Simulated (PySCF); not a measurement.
Sn(H)(Vi)2(NH2), SMILES [CH]([SnH]([NH2])[CH]=C)=C at its GFN2-xTB optimised geometry (Å):

```
15

Sn    -0.1316    -1.2494     0.0000
N     -0.5750     0.7395     0.0000
C     -0.8019    -2.3165     1.7682
C     -0.0017    -2.7587     2.7168
C     -0.9807    -1.9996    -1.8270
C     -1.5028    -1.2341    -2.7652
H      1.5627    -1.2494     0.0000
H     -0.2197     1.2494     0.7971
H     -1.5627     0.9494    -0.0591
H     -1.8700    -2.4679     1.8557
H      1.0674    -2.6335     2.6682
H     -0.3787    -3.2775     3.5869
H     -0.9739    -3.0731    -1.9526
H     -1.9266    -1.6488    -3.6685
H     -1.5238    -0.1612    -2.6772
```

Level of theory: PBE0/def2-TZVP, def2 effective core potentials past Kr run with PySCF. The core electrons that the potentials of Sn replace are not part of the density.

Map of the deformation density (molecule minus spherical neutral atoms) (e/bohr³) on the plane z = 1.2 Å:

```
|2222222222222222222222222222222|
|2222222222222222222222222222222|
|2222222222222222222222222222222|
|2222222222222222222222222222222|
|2222222222222222222222222222222|
|2222222222222222222222222222222|
|2222222222222222222222222222222|
|2222222222222222222222222222222|
|2222222222222111122222222222222|
|2222222222221100112222222222222|
|2222222222221100012222222222222|
|2222222222222210112222222222222|
|2222222222222221112222222222222|
|2222222222222222222222222222222|
|2222222222223222222222222222222|
|2222222222222222222222222222222|
|2222222222222222222222222222222|
|2222222222222222122222222222222|
|2222222222222222122222222222222|
|2222222222223332222222222222222|
|2222222222234543222222222222222|
|2222222222346764222222222222222|
|2222222222359974322222222222222|
|2222222223459974222222222222222|
|2222221234435653222222222222222|
|2222222223311333222222222222222|
|2222222222211222222222222222222|
|2222222222222222222222222222222|
|2222222222222222222222222222222|
|2222222222222222222222222222222|
|2222222222222222222222222222222|
```
Scale: ten equal steps from -0.018 (start of '0') to 0.042 (end of '9'), in the order '0123456789'; x runs from -4.00 to 4.00, y from -4.00 (bottom) to 4.00 (top).
